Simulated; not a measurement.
Correlation energies of C3H9NSi (`CC(=N)C[SiH3]`) by basis set

```
atom   x (Å)   y (Å)   z (Å)
  C1   0.180   1.354   1.095
  C2   0.211  -0.132   0.879
  N3  -0.183  -1.002   1.715
  C4   0.734  -0.591  -0.447
 Si5  -0.632  -0.680  -1.747
  H6  -0.309   1.611   2.035
  H7  -0.343   1.855   0.275
  H8   1.200   1.750   1.109
  H9  -0.535  -0.555   2.561
 H10   1.149  -1.596  -0.346
 H11   1.515   0.078  -0.820
 H12  -1.637  -1.702  -1.367
 H13  -1.309   0.640  -1.874
 H14  -0.041  -1.031  -3.066
```

The species carries charge 0 and has multiplicity 1. The structure was optimised at the PBE0-D4/def2-TZVP level. It is one conformer, not always the lowest. Frozen core, restricted reference. CBS rows extrapolate triple and quadruple zeta; past MP2 they add the triple-zeta difference.

| basis | HF (Eh) | MP2 corr. | CCSD corr. | (T) | CCSD(T) total |
| --- | --- | --- | --- | --- | --- |
| def2-TZVPP | -462.29212 | -0.84225 | -0.89600 | ? | ? |
| def2-QZVPP | ? | ? | – | – | – |
| CBS(def2) | -462.31170 | -0.93848 | ? | as TZ | ? |

Question: Fill in the withheld values. (An estimate is asked.)

Answer: the program gave: def2-TZVPP (T): -0.03751; def2-TZVPP CCSD(T) total: -463.22563; def2-QZVPP HF (Eh): -462.30933; def2-QZVPP MP2 corr.: -0.89753; CBS(def2) CCSD corr.: -0.99223; CBS(def2) CCSD(T) total: -463.34144.

Wall times of runs on this molecule (14 atoms): PBE0-D4/def2-TZVPP single point, 5.5 s; PBE0-D4/def2-TZVP relaxation, 47 s; MP2/def2-QZVPP single point, 54 s; CCSD(T)/def2-TZVPP single point, 5.3 min. They ran on 4 threads of Arm Neoverse V1. The hosts were shared, so the times are rough. The program was a development build.
